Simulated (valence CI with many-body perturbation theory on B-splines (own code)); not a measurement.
# Cf⁸³⁺: calculated level list

Computed by configuration interaction combined with many-body perturbation theory (CI+MBPT): five valence electrons over a frozen Dirac-Fock core [Ne], a basis of 11 s, 11 p, 10 d, 8 f, 5 g, 2 h functions for each j, with the one-electron correlation potential Σ1 (screened to all orders), the two-electron term Σ2, the three-electron term Σ3, Breit, model QED; selected single and double excitations, second order for the rest, scaled by the run's own slope (own B-spline code, finite nucleus).

No measured spectrum was set against this ion. As an estimate, large intervals hold to a few tenths of a per cent, small ones and those within an open d or f shell to about a per cent. Among the levels kept, up to 3400 cm⁻¹ of a level comes from second order outside the variational space, and about a tenth of that is noise between levels of different J, which matters for small intervals.

Levels 1 to 45 of 175, with energies above the lowest level, (3s^2 3p1/2^2 3p3/2) J=3/2. "Leading %" is the weight of the configuration and term that name the level; weights of strongly mixed levels are sums over their largest components and can fall short. In the jj column 3d3/2^4 stands for four electrons in 3d with j = 3/2.

| No. | Configuration | Term | J | E (Ry) | Leading % | Second component | Leading jj |
| --- | --- | --- | --- | --- | --- | --- | --- |
| 1 | 3s²3p³ | ²P° | 3/2 | 0.00 | 49 | 28 % 3s²3p³ ²D° | 3s^2 3p1/2^2 3p3/2 (100 %) |
| 2 | 3s²3p²3d | ²D | 3/2 | 24.34 | 43 | 32 % 3s²3p²3d ⁴F | 3s^2 3p1/2^2 3d3/2 (100 %) |
| 3 | 3s²3p²3d | ²D | 5/2 | 47.63 | 36 | 18 % 3s²3p²3d ⁴D | 3s^2 3p1/2^2 3d5/2 (100 %) |
| 4 | 3s²3p³ | ⁴S° | 3/2 | 104.03 | 55 | 44 % 3s²3p³ ²D° | 3s^2 3p1/2 3p3/2^2 (100 %) |
| 5 | 3s²3p³ | ²D° | 5/2 | 105.14 | 100 |  | 3s^2 3p1/2 3p3/2^2 (100 %) |
| 6 | 3s²3p³ | ²P° | 1/2 | 106.81 | 99 |  | 3s^2 3p1/2 3p3/2^2 (99 %) |
| 7 | 3s3p⁴ | ⁴P | 5/2 | 124.67 | 63 | 29 % 3s3p⁴ ²D | 3s 3p1/2^2 3p3/2^2 (93 %) |
| 8 | 3s3p⁴ | ²P | 3/2 | 126.96 | 23 | 20 % 3s²3p²3d ⁴F | 3s^2 3p1/2 3p3/2 3d3/2 (56 %) |
| 9 | 3s3p⁴ | ²S | 1/2 | 127.74 | 43 | 16 % 3s3p⁴ ⁴P | 3s 3p1/2^2 3p3/2^2 (65 %) |
| 10 | 3s²3p²3d | ⁴F | 5/2 | 127.92 | 47 | 42 % 3s²3p²3d ²F | 3s^2 3p1/2 3p3/2 3d3/2 (98 %) |
| 11 | 3s²3p²3d | ⁴D | 1/2 | 128.44 | 65 | 13 % 3s²3p²3d ²P | 3s^2 3p1/2 3p3/2 3d3/2 (86 %) |
| 12 | 3s²3p²3d | ⁴D | 3/2 | 128.62 | 25 | 21 % 3s²3p²3d ⁴F | 3s^2 3p1/2 3p3/2 3d3/2 (79 %) |
| 13 | 3s²3p²3d | ²G | 7/2 | 129.12 | 57 | 25 % 3s²3p²3d ²F | 3s^2 3p1/2 3p3/2 3d3/2 (100 %) |
| 14 | 3s²3p²3d | ²D | 5/2 | 132.59 | 37 | 25 % 3s²3p²3d ²F | 3s^2 3p1/2 3p3/2 3d3/2 (95 %) |
| 15 | 3s²3p²3d | ²P | 1/2 | 134.12 | 32 | 26 % 3s²3p²3d ⁴P | 3s^2 3p1/2 3p3/2 3d3/2 (79 %) |
| 16 | 3s²3p²3d | ²D | 3/2 | 134.57 | 23 | 20 % 3s3p⁴ ²P | 3s^2 3p1/2 3p3/2 3d3/2 (64 %) |
| 17 | 3s3p³3d | ⁴D° | 5/2 | 148.67 | 28 | 16 % 3s3p³3d ⁶D° | 3s 3p1/2^2 3p3/2 3d3/2 (97 %) |
| 18 | 3s3p³3d | ⁴D° | 3/2 | 148.85 | 29 | 18 % 3s3p³3d ⁶D° | 3s 3p1/2^2 3p3/2 3d3/2 (97 %) |
| 19 | 3s3p³3d | ⁴P° | 1/2 | 149.19 | 47 | 24 % 3s3p³3d ⁶D° | 3s 3p1/2^2 3p3/2 3d3/2 (99 %) |
| 20 | 3s²3p²3d | ⁴D | 7/2 | 149.75 | 48 | 36 % 3s²3p²3d ⁴F | 3s^2 3p1/2 3p3/2 3d5/2 (100 %) |
| 21 | 3s3p³3d | ²F° | 7/2 | 149.88 | 27 | 22 % 3s3p³3d ⁴F° | 3s 3p1/2^2 3p3/2 3d3/2 (98 %) |
| 22 | 3s²3p²3d | ²G | 9/2 | 151.00 | 65 | 35 % 3s²3p²3d ⁴F | 3s^2 3p1/2 3p3/2 3d5/2 (100 %) |
| 23 | 3s²3p²3d | ²P | 3/2 | 151.22 | 48 | 22 % 3s²3p²3d ⁴P | 3s^2 3p1/2 3p3/2 3d5/2 (99 %) |
| 24 | 3s3p³3d | ²D° | 3/2 | 151.48 | 20 | 11 % 3s3p³3d ⁴D° | 3s 3p1/2^2 3p3/2 3d3/2 (80 %) |
| 25 | 3s²3p²3d | ²F | 5/2 | 151.58 | 41 | 23 % 3s²3p²3d ²D | 3s^2 3p1/2 3p3/2 3d5/2 (100 %) |
| 26 | 3s²3p3d² | ⁴G° | 5/2 | 151.85 | 29 | 12 % 3s3p³3d ²F° | 3s^2 3p1/2 3d3/2^2 (57 %) |
| 27 | 3s3p³3d | ⁴D° | 1/2 | 152.91 | 37 | 25 % 3s3p³3d ²P° | 3s 3p1/2^2 3p3/2 3d3/2 (80 %) |
| 28 | 3s²3p²3d | ⁴P | 5/2 | 153.21 | 41 | 40 % 3s²3p²3d ²D | 3s^2 3p1/2 3p3/2 3d5/2 (98 %) |
| 29 | 3s²3p²3d | ²F | 7/2 | 153.62 | 69 | 17 % 3s²3p²3d ⁴F | 3s^2 3p1/2 3p3/2 3d5/2 (99 %) |
| 30 | 3s²3p²3d | ²D | 3/2 | 154.57 | 59 | 24 % 3s²3p²3d ²P | 3s^2 3p1/2 3p3/2 3d5/2 (100 %) |
| 31 | 3s²3p3d² | ⁴G° | 5/2 | 154.64 | 21 | 17 % 3s3p³3d ²F° | 3s 3p1/2^2 3p3/2 3d3/2 (58 %) |
| 32 | 3s²3p²3d | ²P | 1/2 | 154.85 | 54 | 38 % 3s²3p²3d ²S | 3s^2 3p1/2 3p3/2 3d5/2 (99 %) |
| 33 | 3s²3p3d² | ²P° | 1/2 | 158.85 | 39 | 29 % 3s²3p3d² ⁴D° | 3s^2 3p1/2 3d3/2^2 (80 %) |
| 34 | 3s²3p3d² | ²D° | 3/2 | 159.45 | 34 | 25 % 3s²3p3d² ⁴F° | 3s^2 3p1/2 3d3/2^2 (78 %) |
| 35 | 3s3p³3d | ⁴F° | 9/2 | 170.34 | 51 | 24 % 3s3p³3d ⁶D° | 3s 3p1/2^2 3p3/2 3d5/2 (99 %) |
| 36 | 3s3p³3d | ²D° | 5/2 | 172.25 | 29 | 22 % 3s3p³3d ⁴D° | 3s 3p1/2^2 3p3/2 3d5/2 (97 %) |
| 37 | 3s3p³3d | ⁴D° | 7/2 | 172.95 | 33 | 19 % 3s3p³3d ²F° | 3s 3p1/2^2 3p3/2 3d5/2 (95 %) |
| 38 | 3s3p³3d | ²D° | 3/2 | 173.42 | 35 | 16 % 3s3p³3d ⁴D° | 3s 3p1/2^2 3p3/2 3d5/2 (94 %) |
| 39 | 3s3p²3d² | ⁴F | 3/2 | 173.83 | 44 | 23 % 3s3p²3d² ⁶G | 3s 3p1/2^2 3d3/2^2 (99 %) |
| 40 | 3s3p³3d | ²F° | 7/2 | 174.36 | 25 | 16 % 3s3p³3d ⁴D° | 3s 3p1/2^2 3p3/2 3d5/2 (79 %) |
| 41 | 3s3p²3d² | ⁴F | 5/2 | 174.94 | 22 | 10 % 3s3p²3d² ²F | 3s 3p1/2^2 3d3/2^2 (99 %) |
| 42 | 3s²3p3d² | ⁴F° | 5/2 | 175.49 | 22 | 14 % 3s²3p3d² ⁴D° | 3s^2 3p1/2 3d3/2 3d5/2 (58 %) |
| 43 | 3s²3p3d² | ⁴G° | 7/2 | 175.76 | 47 | 15 % 3s²3p3d² ²G° | 3s^2 3p1/2 3d3/2 3d5/2 (93 %) |
| 44 | 3s3p³3d | ²P° | 1/2 | 175.77 | 43 | 27 % 3s3p³3d ⁴D° | 3s 3p1/2^2 3p3/2 3d5/2 (92 %) |
| 45 | 3s3p³3d | ²P° | 3/2 | 176.07 | 26 | 10 % 3s3p³3d ⁴P° | 3s 3p1/2^2 3p3/2 3d5/2 (78 %) |

The ionisation energy to 3s²3p² ³P0 of the next ion comes out as 11827 eV (NIST: 11820 ± 190 eV (theoretical)). All 175 levels together are meant to be complete up to 293.74 Ry.

Cost: the calculation behind this needed 2.7 min of wall time on one thread of Arm Neoverse V1. The host was shared with other jobs.
